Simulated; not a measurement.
```yaml
crystal:
  periodic: [false, false, false]
  atoms:
    - {symbol: C, position_ang: [1.935174, -0.827931, -0.973236]}
    - {symbol: Ti, position_ang: [-0.077761, -1.198007, -0.650887]}
    - {symbol: Cl, position_ang: [0.367940, -3.227940, 0.047512]}
    - {symbol: Cl, position_ang: [-1.081041, -1.411035, -2.583820]}
    - {symbol: O, position_ang: [-0.106615, 0.880159, -0.788287]}
    - {symbol: C, position_ang: [-0.570637, 1.792336, -0.061034]}
    - {symbol: C, position_ang: [-1.220387, 1.528826, 1.218577]}
    - {symbol: C, position_ang: [-1.326203, 0.286377, 1.672074]}
    - {symbol: O, position_ang: [-0.933689, -0.831498, 1.040258]}
    - {symbol: H, position_ang: [2.427136, -1.717096, -1.445132]}
    - {symbol: H, position_ang: [2.335706, -0.554132, -0.026901]}
    - {symbol: H, position_ang: [2.087022, 0.069034, -1.600863]}
    - {symbol: H, position_ang: [-0.494892, 2.805271, -0.382335]}
    - {symbol: H, position_ang: [-1.549086, 2.350246, 1.788461]}
    - {symbol: H, position_ang: [-1.816602, 0.110527, 2.665412]}
basis:
  gaussian: {orbitals: cc-pVTZ-DK}
magnetization: {spin_polarized: true, initial_magnetization: 1}
hamiltonian: {xc: {name: BHLYP}, dispersion: d4, pseudopotentials: {relativity: none}}
output: {forces: true}
```

```sh
$ dft run in.yaml --threads 5 --pin off --events-out ev --progress --plain --max-ram 66560MiB --backend cuda --devices 0, --max-vram 37GiB
```

Shortened log:

```
Error: a molecule whose nuclei and cores have a total charge of 102 cannot have a net charge of 0 together with 1 unpaired electrons
```

Task: What is wrong with this run?

Result: The number of unpaired electrons doesn't fit the electron count. The input was rejected before any iteration.
